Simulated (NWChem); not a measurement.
Species: GaH₃OF₂; SMILES of its parts O.[GaH]([F])[F]

```xyz
7

Ga    -0.3339    -0.3459     0.0000
H     -0.7936    -1.8284     0.0000
F     -0.3692     0.6693    -1.4611
F     -0.3692     0.6693     1.4611
O      1.7730    -0.0678     0.0000
H      1.8031     0.5232    -0.7792
H      1.8031     0.5232     0.7792
```
Atoms are numbered in this order, from 1.

All runs: NWChem. The geometry was optimised at B3LYP/6-31G* (spherical d).

For level PBE0/STO-3G:

```yaml
highest occupied level (eV): -0.28
orbital gap (eV): 4.69
dipole (D): 3.70
```

Task: What are these values for level PBE0/pcseg-1?

Result: The highest occupied level (eV) is -9.75 and the orbital gap (eV) comes out as 9.56. The dipole (D) is 2.59.
